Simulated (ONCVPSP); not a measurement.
## francium (Fr): ONCV pseudisation with BLYP, scalar-relativistic reference atom.

| Item | Value |
| --- | --- |
| Element | francium (Fr) |
| Generator | ONCVPSP 4.0.1 |
| Type | optimised norm-conserving Vanderbilt (ONCV) |
| Functional | BLYP |
| Relativity | scalar-relativistic |
| Frozen core | [Xe] 4f14 5d10 |
| Valence charge | 9 |
| Reference configuration | 6s2 6p6 7s1 |
| Partial waves | 6s+7s: rc 2.50 bohr, ncon 5, nbas 8, qcut 6.2 1/bohr, 2 projectors; 6p: rc 2.90 bohr, ncon 4, nbas 9, qcut 5.8 1/bohr, 2 projectors, debl 1.9 Ha; d scattering state at 0.11 Ha: rc 2.50 bohr, ncon 5, nbas 8, qcut 4 1/bohr, local |
| Local potential | the d channel |
| Core correction | Teter function, parameters optimised by the program |

All-electron outer shells of the reference configuration (BLYP, scalar-relativistic, ld1.x):

```csv
shell,level (eV),outermost node (bohr),outermost maximum (bohr)
6s,-28.25,0.88,1.58
6p,-11.97,1.01,1.93
7s,-2.12,2.12,4.52
```

**Question.** Does the generator finish with these settings?

**Answer.** No. ONCVPSP 4.0.1 stopped with "ERROR pspot: first pseudo wave function has node, program will stop": the optimised pseudo-wave of the first projector has a node, so the radial equation cannot be inverted for a potential. It happened in the s channel.

Time and hardware: the ONCVPSP run behind this lasted 0.22 s of wall time on one thread (processor not recorded).
